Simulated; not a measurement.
Problem. The californium ion Cf5+ is in [Rn] 5f(5/2: 6, 7/2: 1). Calculated with a radial shooting solver on a logarithmic mesh with Libxc functionals: Dirac Kohn-Sham, PBE, spin-unpolarised, spherical densities, finite nucleus; Fermi nuclear charge, rms radius of each element as measured or else 0.836 A^(1/3) + 0.57 fm. Sub-shells are occupied by j as written (lower j first in brackets). One electron is removed from 5f7/2, 6p3/2, 5f5/2, 6p1/2 in turn, with full relaxation. Which removal costs least, and what does each cost?

Solution. 5f7/2 73.734 eV; 5f5/2 75.804 eV; 6p3/2 83.236 eV; 6p1/2 99.835 eV. The 5f7/2 electron leaves first.

Cost: 5 timed runs behind this took 0.25 s of wall time each, on one thread (processor not recorded).
